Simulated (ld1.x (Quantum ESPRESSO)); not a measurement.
## Scattering properties, TM semilocal potential for Th

```json
{"Element": "Th", "Generator": "ld1.x (Quantum ESPRESSO) 7.5", "Type": "norm-conserving Troullier–Martins (semilocal form)", "Functional": "LDA (PZ)", "Relativity": "scalar-relativistic", "Frozen core": "[Xe] 4f14 5d10", "Valence charge": "12", "Reference configuration": "5f0 6s2 6p6 6d2 7s2 7p0", "Partial waves": "6s (bound): rc 2.05 bohr; 6p (bound): rc 2.55 bohr; 5f (bound, empty): rc 1.45 bohr; 6d (bound): rc 4.20 bohr", "Local potential": "the d channel", "Core correction": "a·sin(br)/r model core inside 1.30 bohr"}
```

Occupied shells without a wave of their own: 7s. They enter only through the test configuration that unscreens the potential, and ld1.x also counts them in the model core charge.

The phase is arctan(r·u′/u) with u = r·R(r), unwrapped; energies in Ry, scanned from -5 to 5 Ry. A pole is an energy at which the radial function vanishes at the test radius. The pseudo phase is shifted by a multiple of π to meet the all-electron one at the reference energy, and phase errors are pseudo minus all-electron; the curves can meet again beyond the range given. Levels narrower than the energy grid can be missing from the lists of poles. n/a: not evaluated, since a narrow level or a reset projector energy made the automatic matching unsafe.

Question: For each channel, where are the poles, and over which energies does the pseudopotential scatter like the atom?

Answer:

```
channel  radius (bohr)  reference energy (Ry)  poles, all-electron       poles, pseudo  unbroken range about the reference energy with phases within 0.05 rad  phase error 1 Ry above the reference energy (rad)
      s           4.57                  -3.39           0.13, 3.08   -1.82, 0.55, 3.72                                                             below -2.9                                             -0.118
      p           4.57                  -1.73    -1.71, 0.87, 4.11         -0.96, 1.68                                                                    n/a                                                n/a
      d           4.57                  -0.24          -0.07, 2.14   -1.96, 0.35, 3.45                                       not even at the reference energy                                             +0.862
      f           4.57                  -0.29    -0.28, 1.49, 4.16  -2.85, -0.19, 2.38                                       not even at the reference energy                                             +1.689
```

The ghost test of this file was not conclusive. The potential misses its own reference levels by up to 33.9 eV, so it is not fit for use. ld1.x takes every shell without a wave as core, so the model core holds the 7s electrons as well and exchange and correlation see them twice. This cancels in the reference configuration, but the file is broken for other ones, and its errors say nothing about a proper core correction.

Phases in the d channel:

| E (Ry) | all-electron | pseudo |
| --- | --- | --- |
| -5.00 | 1.472 | 4.601 |
| -4.48 | 1.466 | 4.593 |
| -3.96 | 1.459 | 4.582 |
| -3.44 | 1.450 | 4.568 |
| -2.92 | 1.440 | 4.546 |
| -2.40 | 1.425 | 4.499 |
| -1.88 | 1.404 | 1.446 |
| -1.36 | 1.370 | 1.285 |
| -0.84 | 1.293 | 0.870 |
| -0.32 | 0.086 | -1.217 |
| 0.20 | -1.766 | -1.532 |
| 0.72 | -2.360 | -1.647 |
| 1.24 | -4.385 | -1.797 |
| 1.76 | -4.641 | -2.992 |
| 2.28 | -4.734 | -4.496 |
| 2.80 | -4.816 | -4.640 |
| 3.32 | -4.986 | -4.701 |
| 3.84 | -6.835 | -4.746 |
| 4.36 | -7.671 | -4.800 |
| 4.88 | -7.782 | -4.915 |

Run time: the calculation behind this took 2.8 s on one thread (processor not recorded).
